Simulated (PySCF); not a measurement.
# One change at a time: excitation energies

Level of theory: PySCF, TDDFT wB97X-D/def2-SVPD, vertical, gas phase, core orbitals frozen in the response, def2 core potentials past Kr. Geometries: PBE0-D3(BJ)/def2-SVP; one conformer of each isolated species. Triplets are in the Tamm–Dancoff approximation. Atoms past krypton carry core potentials; spin–orbit coupling is left out.

Parent: `[H]B([H])([H])<-N` (B(NH3)H3), with lowest singlet excitation energy 6.86 eV, lowest triplet energy 6.80 eV, LUMO energy 1.43 eV, S1–T1 gap 0.06 eV, HOMO energy -9.69 eV. Its spectrum: 181 nm (f 0.039 summed over 2 states); 145 nm (f 0.195 summed over 2 states); 141 nm (f 0.000); 139 nm (f 0.007); 138 nm (f 0.002 summed over 2 states).

Question: Order the derivatives by their lowest singlet excitation, lowest first, with the shift from the parent.
A. donor: NH3 to TeMe2: `[H]B([H])([H])<-[Te](C)C`
B. donor: NH3 to OEt2: `[H]B([H])([H])<-O(CC)CC`
C. donor: NH3 to H2O: `[H]B([H])([H])<-O`
D. donor: NH3 to NHMe2: `[H]B([H])([H])<-N(C)C`

Answer: A (shift -1.81 eV), C (shift -0.25 eV), D (shift +0.44 eV), B (shift +0.95 eV).

| change | SMILES | Δ S1 (eV) | Δ T1 (eV) | Δ LUMO (eV) | Δ S1−T1 (eV) | Δ HOMO (eV) |
| --- | --- | --- | --- | --- | --- | --- |
| donor: NH3 to TeMe2 | [H]B([H])([H])<-[Te](C)C | -1.81 | -2.21 | -0.68 | +0.40 | +0.75 |
| donor: NH3 to OEt2 | [H]B([H])([H])<-O(CC)CC | +0.95 | +0.83 | +0.61 | +0.12 | +0.17 |
| donor: NH3 to H2O | [H]B([H])([H])<-O | -0.25 | -0.33 | -0.38 | +0.08 | -0.37 |
| donor: NH3 to NHMe2 | [H]B([H])([H])<-N(C)C | +0.44 | +0.44 | +0.37 | +0.01 | +0.09 |

S1 falls most with donor: NH3 to TeMe2 (-1.81 eV), and it rises most with donor: NH3 to OEt2 (+0.95 eV). S1 is simply the lowest singlet of each species and needn't be the same kind of state throughout. Over these 4 changes the shifts of S1 and of the HOMO–LUMO gap correlate with r = 0.98.

Lowest levels of each derivative:
- `[H]B([H])([H])<-[Te](C)C`: 5.05 eV (f 0.010); 6.15 eV (f 0.045); 6.58 eV (f 0.146)
- `[H]B([H])([H])<-O(CC)CC`: 7.81 eV (f 0.083); 8.11 eV (f 0.020); 8.19 eV (f 0.072)
- `[H]B([H])([H])<-O`: 6.61 eV (f 0.006); 6.96 eV (f 0.014); 8.53 eV (f 0.082)
- `[H]B([H])([H])<-N(C)C`: 7.31 eV (f 0.035); 7.45 eV (f 0.043); 8.44 eV (f 0.069)

Cost: 5 timed runs behind this (TDDFT wB97X-D/def2-SVPD; inputs of 7 to 19 atoms) took 3.4 s to 1.8 min of wall time each (median 45 s), on one thread of AMD EPYC (where recorded). Some hosts were shared with other jobs.
